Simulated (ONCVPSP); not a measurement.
## technetium: ONCV pseudisation with PBEsol, fully relativistic reference atom.

The input file (ONCVPSP 4.0.1):

```
# ATOM AND REFERENCE CONFIGURATION
# atsym  z   nc   nv     iexc    psfile
  Tc 43.00    6    5  -116133      upf
#
#   n    l    f
    1    0    2.00
    2    0    2.00
    2    1    6.00
    3    0    2.00
    3    1    6.00
    3    2   10.00
    4    0    2.00
    4    1    6.00
    4    2    5.00
    5    0    1.75
    5    1    0.25
#
# PSEUDOPOTENTIAL AND OPTIMIZATION
# lmax
    2
#
#   l,   rc,      ep,       ncon, nbas, qcut
    0    1.55    0.00    4    7    8.40
    1    1.80    0.00    4    8    8.60
    2    1.35    0.00    4    8    6.10
#
# LOCAL POTENTIAL
# lloc, lpopt,  rc(5),   dvloc0
    4    4    1.25    0.00
#
# VANDERBILT-KLEINMAN-BYLANDER PROJECTORs
# l, nproj, debl
    0    2    3.00
    1    3    2.40
    2    2    1.60
#
# MODEL CORE CHARGE
# icmod, fcfact, rcfact
    0    0.00    0.00
#
# LOG DERIVATIVE ANALYSIS
# epsh1, epsh2, depsh
   -4.00    5.00    0.02
#
# OUTPUT GRID
# rlmax, drl
    6.00    0.01
#
# TEST CONFIGURATIONS
# ncnf
    4
# nvcnf
#   n    l    f
    5
    4    0    2.00
    4    1    6.00
    4    2    5.00
    5    0    2.00
    5    1    0.00
#
    5
    4    0    2.00
    4    1    6.00
    4    2    5.00
    5    0    1.00
    5    1    0.00
#
    5
    4    0    2.00
    4    1    6.00
    4    2    5.00
    5    0    0.00
    5    1    0.00
#
    5
    4    0    2.00
    4    1    6.00
    4    2    6.00
    5    0    1.00
    5    1    0.00
#
```

Command:

```bash
oncvpspr.x < Tc.dat > Tc.out
```

The program printed (shortened: citation, most of the input echo, consistency checks and plot data are left out):

```
ONCVPSP  (Optimized Norm-Conservinng Vanderbilt PSeudopotential)
relativistic version 4.0.1

#   n    l    f        energy (Ha)
    1    0    2.00    -7.6607281D+02
    2    0    2.00    -1.0929314D+02
    2    1    6.00    -9.6458236D+01    -1.0079985D+02
    3    0    2.00    -1.9040677D+01
    3    1    6.00    -1.5051165D+01    -1.5777408D+01
    3    2   10.00    -9.1339736D+00    -9.2736322D+00
    4    0    2.00    -2.7071030D+00
    4    1    6.00    -1.6439211D+00    -1.7527893D+00
    4    2    5.00    -2.5423615D-01    -2.6480552D-01
    5    0    1.75    -1.9588440D-01
    5    1    0.25    -5.6375824D-02    -6.1631699D-02

Reference configufation results
  iterations    24
  all-electron total energy (Ha)   -4.28398683D+03

Begin loop to  construct optimized pseudo wave functions
and semi-local pseudopoentials for all angular momenta

Calculating optimized projector #   1

 for l=   0

    Fraction of norm inside rc  0.905205
    Optimizing pswf for qcut=   8.41 a_B^-1,  ecut=  35.39 Ha
    Residual kinetic energy error=  1.02D-06 Ha

    Energy error per electron        Cutoff
         Ha          eV             Ha
         0.01000     0.27211       19.18
         0.00100     0.02721       24.57
         0.00010     0.00272       28.84
         0.00001     0.00027       32.02

Calculating optimized projector #   2

 for l=   0

    Fraction of norm inside rc  0.044956
    Optimizing pswf for qcut=   8.41 a_B^-1,  ecut=  35.39 Ha
    Residual kinetic energy error=  8.29D-07 Ha

    Energy error per electron        Cutoff
         Ha          eV             Ha
         0.01000     0.27211       14.97
         0.00100     0.02721       22.07
         0.00010     0.00272       27.36
         0.00001     0.00027       31.52

   Wellstate for l =  1  n =  6 kap= -2
     eigenvalue =   2.3436
     asymptotic potential =   2.8436
     half-point radius =  3.0824

Calculating optimized projector #   1

 for l=   1

    Fraction of norm inside rc  0.914237
    Optimizing pswf for qcut=   8.59 a_B^-1,  ecut=  36.90 Ha
    Residual kinetic energy error=  2.32D-08 Ha

    Energy error per electron        Cutoff
         Ha          eV             Ha
         0.01000     0.27211       10.11
         0.00100     0.02721       12.96
         0.00010     0.00272       22.19
         0.00001     0.00027       27.82

Calculating optimized projector #   2

 for l=   1

    Fraction of norm inside rc  0.024890
    Optimizing pswf for qcut=   8.59 a_B^-1,  ecut=  36.90 Ha
    Residual kinetic energy error=  1.41D-08 Ha

    Energy error per electron        Cutoff
         Ha          eV             Ha
         0.01000     0.27211        6.66
         0.00100     0.02721        9.97
         0.00010     0.00272       13.87
         0.00001     0.00027       25.34

Calculating optimized projector #   3

 for l=   1

    Fraction of norm inside rc  0.158509
    Optimizing pswf for qcut=   8.59 a_B^-1,  ecut=  36.90 Ha
    Residual kinetic energy error=  6.56D-07 Ha

    Energy error per electron        Cutoff
         Ha          eV             Ha
         0.01000     0.27211       10.14
         0.00100     0.02721       21.16
         0.00010     0.00272       28.55
         0.00001     0.00027       32.72

   Wellstate for l =  1  n =  6 kap=  1
     eigenvalue =   2.3384

Calculating optimized projector #   1

 for l=   1

    Fraction of norm inside rc  0.926154
    Optimizing pswf for qcut=   8.59 a_B^-1,  ecut=  36.90 Ha
    Residual kinetic energy error=  1.93D-08 Ha

    Energy error per electron        Cutoff
         Ha          eV             Ha
         0.01000     0.27211       10.78
         0.00100     0.02721       13.65
         0.00010     0.00272       17.17
         0.00001     0.00027       26.56

Calculating optimized projector #   2

 for l=   1

    Fraction of norm inside rc  0.027047
    Optimizing pswf for qcut=   8.59 a_B^-1,  ecut=  36.90 Ha
    Residual kinetic energy error=  1.58D-08 Ha

    Energy error per electron        Cutoff
         Ha          eV             Ha
         0.01000     0.27211        7.20
         0.00100     0.02721       10.60
         0.00010     0.00272       13.85
         0.00001     0.00027       24.84

Calculating optimized projector #   3

 for l=   1

    Fraction of norm inside rc  0.167771
    Optimizing pswf for qcut=   8.59 a_B^-1,  ecut=  36.90 Ha
    Residual kinetic energy error=  6.72D-07 Ha

    Energy error per electron        Cutoff
         Ha          eV             Ha
         0.01000     0.27211       10.75
         0.00100     0.02721       17.28
         0.00010     0.00272       28.34
         0.00001     0.00027       32.65

   Wellstate for l =  2  n =  5 kap= -3
     eigenvalue =   1.3458
     asymptotic potential =   1.8458
     half-point radius =  2.8530

Calculating optimized projector #   1

 for l=   2

    Fraction of norm inside rc  0.368586
    Optimizing pswf for qcut=   6.10 a_B^-1,  ecut=  18.58 Ha
    Residual kinetic energy error=  4.42D-03 Ha

    Energy error per electron        Cutoff
         Ha          eV             Ha
         0.01000     0.27211       16.48
         0.00100     0.02721       33.17
         0.00010     0.00272      113.97
         0.00001     0.00027      133.37

Calculating optimized projector #   2

 for l=   2

    Fraction of norm inside rc  0.164587
    Optimizing pswf for qcut=   6.10 a_B^-1,  ecut=  18.58 Ha
    Residual kinetic energy error=  6.33D-03 Ha

    Energy error per electron        Cutoff
         Ha          eV             Ha
         0.01000     0.27211       17.40
         0.00100     0.02721       22.92
         0.00010     0.00272       43.48
         0.00001     0.00027      110.10

   Wellstate for l =  2  n =  5 kap=  2
     eigenvalue =   1.3352

Calculating optimized projector #   1

 for l=   2

    Fraction of norm inside rc  0.378390
    Optimizing pswf for qcut=   6.10 a_B^-1,  ecut=  18.58 Ha
    Residual kinetic energy error=  4.92D-03 Ha

    Energy error per electron        Cutoff
         Ha          eV             Ha
         0.01000     0.27211       16.73
         0.00100     0.02721       35.10
         0.00010     0.00272      115.21
         0.00001     0.00027      134.13

Calculating optimized projector #   2

 for l=   2

    Fraction of norm inside rc  0.164625
    Optimizing pswf for qcut=   6.10 a_B^-1,  ecut=  18.58 Ha
    Residual kinetic energy error=  6.83D-03 Ha

    Energy error per electron        Cutoff
         Ha          eV             Ha
         0.01000     0.27211       17.60
         0.00100     0.02721       23.18
         0.00010     0.00272       44.81
         0.00001     0.00027      120.72

Construct Vanderbilt / Kleinmman-Bylander projectors

B matrix Hermiticity error, ll=  0  kap= -1
   1   2    2.5409D-04

  Orthonormal projector coefficients  1.0635E+01  1.1591E+00

B matrix Hermiticity error, ll=  1  kap= -2
   1   2    9.2937D-05
   1   3   -4.8859D-04
   2   3    7.6212D-05

  Orthonormal projector coefficients  6.0062E+00  1.7365E+00  2.4505E-01

B matrix Hermiticity error, ll=  1  kap=  1
   1   2    1.0441D-04
   1   3   -5.1491D-04
   2   3    8.0481D-05

  Orthonormal projector coefficients  5.6882E+00  1.6416E+00  2.4254E-01

B matrix Hermiticity error, ll=  2  kap= -3
   1   2    1.8519D-04

  Orthonormal projector coefficients  1.0843E+01  4.6943E-01

B matrix Hermiticity error, ll=  2  kap=  2
   1   2    1.8847D-04

  Orthonormal projector coefficients  1.8740E+01  7.0255E-01

 Orthonormal scalar projector coefficients, l =  1
  5.8966E+00  1.7073E+00  2.4523E-01  9.0150E-05  3.3385E-05  3.1195E-06

 Orthonormal spin-orbit projector coefficients, l =  1
  3.2752E-01 -9.0294E-02  3.8548E-02  1.8969E-03 -6.0622E-04 -1.4145E-04

 Orthonormal scalar projector coefficients, l =  2
  1.3957E+01  5.7948E-01  2.7326E-02  1.1879E-03

 Orthonormal spin-orbit projector coefficients, l =  2
 -3.2883E+00  5.9991E-02 -3.8946E-02  1.5187E-02

Pseudoatom total energy  -80.646526

Diagnostic tests using Vanderbilt-Kleinman-Bylander pseudopotentials
  relativistic with J = L +/- 1/2 projectors

   l  kap   rcore       rmatch      e in        delta e    norm test   slope test

   0  -1   1.5535224   1.6006907  -2.7071030   0.0000007   1.0001586   1.0001583
   0  -1   1.5535224   1.6006907  -0.1958844   0.0000053   1.0000528   1.0000435

   1  -2   1.8041267   1.8589039  -1.6439211  -0.0000004   1.0001334   1.0001404
   1   1   1.8041267   1.8589039  -1.7527893   0.0000019   1.0001427   1.0001404
   1  -2   1.8041267   1.8589039  -0.0563758   0.0000014   1.0000364   1.0000293
   1   1   1.8041267   1.8589039  -0.0616317   0.0000039   1.0000597   1.0000524
   1  -2   1.8041267   1.8589039   2.3436242   0.0000621   1.0002549   1.0002549
   1   1   1.8041267   1.8589039   2.3169317   0.0000624   1.0002533   1.0002533

   2  -3   1.3538294   1.3949346  -0.2542362   0.0000015   1.0000840   1.0002679
   2   2   1.3538294   1.3949346  -0.2648055   0.0000497   1.0001076   1.0001469
   2  -3   1.3538294   1.3949346   1.3457638   0.0000294   1.0002578   1.0002578
   2   2   1.3538294   1.3949346   1.3388638   0.0000462   1.0002576   1.0002576

Diagnostic tests using Vanderbilt-Kleinman-Bylander pseudopotentials
  relativistic with scalar and spin-orbit non-local projectors

   l  kap   rcore       rmatch      e in        delta e    norm test   slope test

   0  -1   1.5535224   1.6006907  -2.7071030   0.0000007   1.0001586   1.0001583
   0  -1   1.5535224   1.6006907  -0.1958844   0.0000053   1.0000528   1.0000435

   1  -2   1.8041267   1.8589039  -1.6439211  -0.0000171   1.0001281   1.0001274
   1   1   1.8041267   1.8589039  -1.7527893  -0.0000141   1.0001366   1.0001275
   1  -2   1.8041267   1.8589039  -0.0563758   0.0000014   1.0000362   1.0000293
   1   1   1.8041267   1.8589039  -0.0616317   0.0000039   1.0000586   1.0000524
   1  -2   1.8041267   1.8589039   2.3436242   0.0000418   1.0002586   1.0002586
   1   1   1.8041267   1.8589039   2.3169317   0.0000395   1.0002568   1.0002568

   2  -3   1.3538294   1.3949346  -0.2542362  -0.0001378   1.0000062   0.9987218
   2   2   1.3538294   1.3949346  -0.2648055  -0.0000936   1.0000338   0.9987475
   2  -3   1.3538294   1.3949346   1.3457638  -0.0003562   1.0002594   1.0002594
   2   2   1.3538294   1.3949346   1.3388638  -0.0003393   1.0002584   1.0002584

Ghost test for J = L + 1/2

 Testing for bound ghosts
   n   l    E NL Schr. Eq   E Basis Diag.   E Cutoff

   1   0       -2.707102       -2.707100     78.64
   2   0       -0.195879       -0.103065     78.64

   2   1       -1.643921       -1.643919    121.92
   3   1       -0.056374        0.051290    121.92

   3   2       -0.254235       -0.234857    187.39

 Testing for highly-localized positive-energy ghosts
       l    <radius>/rc     E Basis Diag.   E Cutoff

       0        0.952868       13.438058     78.64  WARNING - GHOST(+)

Ghost test for J = L - 1/2

 Testing for bound ghosts
   n   l    E NL Schr. Eq   E Basis Diag.   E Cutoff

   1   0       -2.707102       -2.707100     78.64
   2   0       -0.195879       -0.103065     78.64

   2   1       -1.752787       -1.752786    121.92
   3   1       -0.061628        0.037718    121.92

   3   2       -0.264756       -0.246521    187.39

 Testing for highly-localized positive-energy ghosts
       l    <radius>/rc     E Basis Diag.   E Cutoff

       0        0.952868       13.438058     78.64  WARNING - GHOST(+)

Test configuration 0

   n   l kap    f        eae           eps        diff
   1   0  -1  2.0000 -766.07280573
   2   0  -1  2.0000 -109.29313993
   2   1  -2  4.0000  -96.45823563
   2   1   1  2.0000 -100.79984822
   3   0  -1  2.0000  -19.04067679
   3   1  -2  4.0000  -15.05116513
   3   1   1  2.0000  -15.77740838
   3   2  -3  6.0000   -9.13397358
   3   2   2  4.0000   -9.27363223
   4   0  -1  2.0000   -2.70710303   -2.70710236    6.73E-07
   4   1  -2  4.0000   -1.64392114   -1.64392149   -3.52E-07
   4   1   1  2.0000   -1.75278926   -1.75278740    1.86E-06
   4   2  -3  3.0000   -0.25423615   -0.25423466    1.49E-06
   4   2   2  2.0000   -0.26480552   -0.26475587    4.97E-05
   5   0  -1  1.7500   -0.19588440   -0.19587910    5.30E-06
   5   1  -2  0.1667   -0.05637582   -0.05637447    1.36E-06
   5   1   1  0.0833   -0.06163170   -0.06162779    3.90E-06

    Total energies and differences
      AE_ref= -4.28398683E+03  AE_tst= -4.28398683E+03  dif=  0.00E+00
      PS_ref= -8.06465262E+01  PS_tst= -8.06465262E+01  dif=  4.26E-14
      PSP excitation error= -4.26E-14

Test configuration 1

   n   l kap    f        eae           eps        diff
   1   0  -1  2.0000 -766.05864262
   2   0  -1  2.0000 -109.27936264
   2   1  -2  4.0000  -96.44445198
   2   1   1  2.0000 -100.78605874
   3   0  -1  2.0000  -19.02674577
   3   1  -2  4.0000  -15.03723828
   3   1   1  2.0000  -15.76348315
   3   2  -3  6.0000   -9.12007896
   3   2   2  4.0000   -9.25973879
   4   0  -1  2.0000   -2.69294123   -2.69291536    2.59E-05
   4   1  -2  4.0000   -1.62972109   -1.62971577    5.32E-06
   4   1   1  2.0000   -1.73859722   -1.73858474    1.25E-05
   4   2  -3  3.0000   -0.24096201   -0.24096447   -2.46E-06
   4   2   2  2.0000   -0.25148209   -0.25143615    4.59E-05
   5   0  -1  2.0000   -0.18673486   -0.18672804    6.82E-06
   5   1  -2  0.0000   -0.04906982   -0.04906982    0.00E+00
   5   1   1  0.0000   -0.05417601   -0.05417601    0.00E+00

    Total energies and differences
      AE_ref= -4.28398683E+03  AE_tst= -4.28402103E+03  dif= -3.42E-02
      PS_ref= -8.06465262E+01  PS_tst= -8.06807299E+01  dif= -3.42E-02
      PSP excitation error= -1.08E-06

Test configuration 2

   n   l kap    f        eae           eps        diff
   1   0  -1  2.0000 -766.33843642
   2   0  -1  2.0000 -109.55586397
   2   1  -2  4.0000  -96.72114104
   2   1   1  2.0000 -101.06281622
   3   0  -1  2.0000  -19.30388722
   3   1  -2  4.0000  -15.31436609
   3   1   1  2.0000  -16.04060609
   3   2  -3  6.0000   -9.39697193
   3   2   2  4.0000   -9.53662625
   4   0  -1  2.0000   -2.97138891   -2.97160626   -2.17E-04
   4   1  -2  4.0000   -1.90873123   -1.90882903   -9.78E-05
   4   1   1  2.0000   -2.01748435   -2.01761247   -1.28E-04
   4   2  -3  3.0000   -0.51438148   -0.51436091    2.06E-05
   4   2   2  2.0000   -0.52526005   -0.52519317    6.69E-05
   5   0  -1  1.0000   -0.42001754   -0.42002515   -7.60E-06
   5   1  -2  0.0000   -0.24855207   -0.24855207    0.00E+00
   5   1   1  0.0000   -0.25716003   -0.25716003    0.00E+00

    Total energies and differences
      AE_ref= -4.28398683E+03  AE_tst= -4.28371980E+03  dif=  2.67E-01
      PS_ref= -8.06465262E+01  PS_tst= -8.03795035E+01  dif=  2.67E-01
      PSP excitation error=  6.95E-07

Test configuration 3

   n   l kap    f        eae           eps        diff
   1   0  -1  2.0000 -766.66004557
   2   0  -1  2.0000 -109.87273763
   2   1  -2  4.0000  -97.03828431
   2   1   1  2.0000 -101.38005914
   3   0  -1  2.0000  -19.62129120
   3   1  -2  4.0000  -15.63174008
   3   1   1  2.0000  -16.35798989
   3   2  -3  6.0000   -9.71404674
   3   2   2  4.0000   -9.85369875
   4   0  -1  2.0000   -3.28903398   -3.28961008   -5.76E-04
   4   1  -2  4.0000   -2.22635111   -2.22662148   -2.70E-04
   4   1   1  2.0000   -2.33512814   -2.33548176   -3.54E-04
   4   2  -3  3.0000   -0.82193051   -0.82189002    4.05E-05
   4   2   2  2.0000   -0.83329485   -0.83321133    8.35E-05
   5   0  -1  0.0000   -0.67349867   -0.67349867    0.00E+00
   5   1  -2  0.0000   -0.47210842   -0.47210842    0.00E+00
   5   1   1  0.0000   -0.48403274   -0.48403274    0.00E+00

    Total energies and differences
      AE_ref= -4.28398683E+03  AE_tst= -4.28317440E+03  dif=  8.12E-01
      PS_ref= -8.06465262E+01  PS_tst= -7.98340774E+01  dif=  8.12E-01
      PSP excitation error= -2.70E-05

Test configuration 4

   n   l kap    f        eae           eps        diff
   1   0  -1  2.0000 -765.94419277
   2   0  -1  2.0000 -109.15681181
   2   1  -2  4.0000  -96.32241804
   2   1   1  2.0000 -100.66419827
   3   0  -1  2.0000  -18.90637372
   3   1  -2  4.0000  -14.91686107
   3   1   1  2.0000  -15.64305969
   3   2  -3  6.0000   -8.99904924
   3   2   2  4.0000   -9.13868462
   4   0  -1  2.0000   -2.58141880   -2.58205645   -6.38E-04
   4   1  -2  4.0000   -1.52405070   -1.52431125   -2.61E-04
   4   1   1  2.0000   -1.63152591   -1.63187676   -3.51E-04
   4   2  -3  3.6000   -0.16123890   -0.16119571    4.32E-05
   4   2   2  2.4000   -0.17078408   -0.17070406    8.00E-05
   5   0  -1  1.0000   -0.15441004   -0.15443115   -2.11E-05
   5   1  -2  0.0000   -0.03327483   -0.03327483    0.00E+00
   5   1   1  0.0000   -0.03708517   -0.03708517    0.00E+00

    Total energies and differences
      AE_ref= -4.28398683E+03  AE_tst= -4.28405467E+03  dif= -6.78E-02
      PS_ref= -8.06465262E+01  PS_tst= -8.07143243E+01  dif= -6.78E-02
      PSP excitation error= -4.53E-05
```

The run took about 7 s on one core of a shared server CPU.
